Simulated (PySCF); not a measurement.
## C₆ coefficients of unlike pairs at r2SCAN0

Calculated with PySCF 2.14 from the dipole response of each species, C₆(A,B) = (3/π) ∫ α_A(iu) α_B(iu) du, in atomic units, from isotropic polarisabilities. For ions this is the dispersion term alone; charge-induced terms of lower order in 1/R come first.

| species | configuration | basis | relativity | α (bohr³) | C₆ (like pair) |
| --- | --- | --- | --- | --- | --- |
| Ra(2+) | [Rn] (1S) | aug-cc-pVTZ-X2C (10s9p7d4f) | spin-free X2C | 13.33 | 116.3 |
| Kr(3+) | [Ar] 3d10 4s2 4p3 (4S) | def2-QZVPPD (12s8p5d4f1g) | none | 5.652 | 22.80 |
| Xe(2+) | [Kr] 4d10 5s2 5p4 (3P) | aug-cc-pVTZ-PP with ECP28MDF (6s5p4d2f) | core potential | 12.66 | 89.01 |

(1) Estimate C₆ for Kr(3+) with Ra(2+).

No spin-orbit coupling is included.

The other pairs:

```
          pair     C₆
Xe(2+), Ra(2+)  101.4
Xe(2+), Kr(3+)  44.66
```

## Answers

(1) The integral gives 51.39. The combination rule 2 C_A C_B / (C_A α_B/α_A + C_B α_A/α_B) gives 51.44 and the geometric mean 51.49.
